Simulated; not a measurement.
Input:

Input:
```yaml
crystal:
  periodic: [false, false, false]
  atoms:
    - {symbol: F, position_ang: [-0.31727713, -1.92210696, 0.06729578]}
    - {symbol: As, position_ang: [-0.29154349, 0.02051173, 0.07326886]}
    - {symbol: F, position_ang: [1.44153628, -0.10142020, -0.36227777]}
    - {symbol: F, position_ang: [-0.05526635, 1.94831749, 0.02632949]}
basis:
  gaussian:
    orbitals: cc-pVQZ
hamiltonian:
  xc: hf
total_charge: -1
magnetization: {spin_polarized: true, initial_magnetization: 1}
```

Task: Predict the final energy.

Result: -2532.77700 Eh (HF/cc-pVQZ). The basis has 233 functions.
